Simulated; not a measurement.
CH5BO2S can be A, `BSC(O)O`, or B, `OBSCO`.

Gas-phase electronic energies from the program, PBE0-D4/def2-TZVP geometries. CBS: MP2 limit from def2 TZ/QZ plus the TZ coupled-cluster correction, frozen cores. Functionals use def2-TZVPP. B3LYP here is the variant with VWN-RPA as its local correlation; programs differ in this. One conformer a species, not always the lowest.

(1) Which is lower in electronic energy at CCSD(T)/CBS, and by how much? (Best estimate.)

(2) Give E(B) − E(A) in kcal/mol with HF/def2-TZVPP, MP2/def2-TZVPP, ωB97M-V, r2SCAN-D4, PBE-D4, B2PLYP, B3LYP-D4. (Estimate.)

Largest T1 diagnostic: 0.014.

Results:

(1) The calculation gave: B, by 40.2 kcal/mol.

(2) The calculation gave: HF/def2-TZVPP -41.2, MP2/def2-TZVPP -41.2, ωB97M-V -39.8, r2SCAN-D4 -38.9, PBE-D4 -37.9, B2PLYP -40.4, B3LYP-D4 -39.9. None reverses the order clearly.

From PBE to PBE0 (25 % exact exchange), in def2-TZVPP and without D4, E(B) − E(A) moves by −1.1 kcal/mol.

Wall times of runs on species here (10 atoms): PBE-D4/def2-TZVPP single point (2 runs), 2.2 to 2.3 s each; CCSD(T)/def2-TZVPP single point (2 runs), 92 s to 2 min each. They ran on 4 threads of Arm Neoverse V1 or Arm Neoverse V2. The hosts were shared, so the times are rough. The program was a development build.
